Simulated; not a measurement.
Consider the substitution at a C–Si bond: `C[Si]1(Cl)[SiH2][SiH2]1` + `[CH3][Sn][OH]` → `C[O][Sn][CH3]` + `Cl[SiH]1[SiH2][SiH2]1`.

Program: an electronic-structure code. Geometries: PBE0-D4/def2-TZVP. ΔE: electronic, gas phase. CBS: MP2 limit from def2 TZ/QZ plus the TZ coupled-cluster correction, frozen cores. DFT in def2-TZVPP. B3LYP here is the variant with VWN-RPA as its local correlation; programs differ in this. def2 core potentials past Kr. For Sn outer-core shells are correlated without core-valence functions, which leaves a few kJ/mol of doubt a bond. Each species was taken in one conformer, which may not be the lowest.

`C[Si]1(Cl)[SiH2][SiH2]1`:

Z-matrix (Å, degrees):
```
C
Si 1 1.863
H 1 1.093 2 109.6
H 1 1.092 2 110.4 3 119.7
H 1 1.092 2 110.4 3 -119.7
Cl 2 2.064 1 111.1 3 179.9
Si 2 2.325 1 121.5 3 36.3
Si 2 2.325 1 122.0 3 -36.7
H 7 1.484 2 120.1 1 142.0
H 7 1.487 2 118.8 1 -3.7
H 8 1.486 2 120.1 1 2.6
H 8 1.484 2 118.7 1 -143.1
```

`[CH3][Sn][OH]`:

Cartesian coordinates in Å:
```
C -0.361 -0.871 0.132
Sn -0.601 1.135 0.991
O 0.734 1.991 -0.203
H -0.602 -0.844 -0.936
H -1.000 -1.613 0.614
H 0.681 -1.192 0.232
H 1.149 1.394 -0.831
```

`C[O][Sn][CH3]`:

Z-matrix (Å, degrees):
```
C
O 1 1.398
H 1 1.097 2 110.0
H 1 1.097 2 113.4 3 -120.8
H 1 1.097 2 110.1 3 118.3
Sn 2 1.980 1 129.7 3 122.0
C 6 2.195 2 97.8 1 -0.0
H 7 1.092 6 110.1 2 179.8
H 7 1.094 6 111.0 2 59.7
H 7 1.094 6 111.0 2 -60.2
```

`Cl[SiH]1[SiH2][SiH2]1`:

Cartesian coordinates in Å:
```
Cl 2.478 1.450 -0.895
Si 1.003 0.744 0.350
Si -1.212 0.559 -0.316
Si 0.068 -1.366 0.109
H 1.233 1.206 1.741
H -1.525 0.754 -1.754
H -2.301 1.018 0.582
H 0.399 -2.136 -1.116
H -0.144 -2.230 1.298
```

| level | ΔE (kcal/mol) | difference from CCSD(T)/CBS |
| --- | --- | --- |
| PBE-D4 | 24.5 | -1.0 |
| r2SCAN-D4 | 25.2 | -0.3 |
| PBE0-D4 | 25.2 | -0.3 |
| B3LYP-D4 | 23.6 | -1.9 |
| ωB97X-V | 24.2 | -1.3 |
| ωB97M-V | 25.5 | 0.0 |
| PBE | 24.2 | -1.3 |
| r2SCAN | 25.1 | -0.4 |
| PBE0 | 24.9 | -0.6 |
| B3LYP | 23.1 | -2.4 |
| HF/def2-TZVPP | 22.1 | -3.4 |
| SCS-MP2/def2-TZVPP | 25.1 | -0.4 |
| CCSD/def2-TZVPP | 24.6 | -0.9 |
| MP2/def2-QZVPP | 27.3 | 1.8 |
| SCS-MP2/def2-QZVPP | 25.5 | 0.0 |
| CCSD/CBS(def2) | 25.3 | -0.2 |
| CCSD(T)/CBS | 25.5 | 0 |

Largest T1 diagnostic among the species: 0.017.

In def2-TZVPP, CCSD(T) changes the Hartree–Fock value by +2.7 kcal/mol (the triples alone add +0.2 kcal/mol) and MP2 changes it by +4.9 kcal/mol.

CCSD(T)/CBS has its own doubt, a few kJ/mol and more with outer-core shells, so smaller differences from it don't rank the levels.

Wall times of runs on species here (7 to 12 atoms): PBE-D4/def2-TZVPP single point (4 runs), 1.5 to 3.9 s each on 2 to 4 threads; r2SCAN-D4/def2-TZVPP single point (4 runs), 2.5 to 7 s each on 2 to 4 threads; wB97X-V/def2-TZVPP single point (4 runs), 5 to 12 s each on 2 to 4 threads; MP2/def2-QZVPP single point (2 runs), 12 to 23 s each on 2 to 4 threads; PBE0-D4/def2-TZVP relaxation (4 runs), 12 to 46 s each on 2 to 4 threads, plus one NVIDIA H100 GPU for one of the runs; PBE0-D4/def2-TZVP vibrational analysis (3 runs), 45 s to 2.7 min each on 2 threads, plus one NVIDIA H100 GPU for one of the runs. They ran on various AMD EPYC and Arm Neoverse processors. The hosts and some GPUs were shared, so the times are rough. The program was a development build.
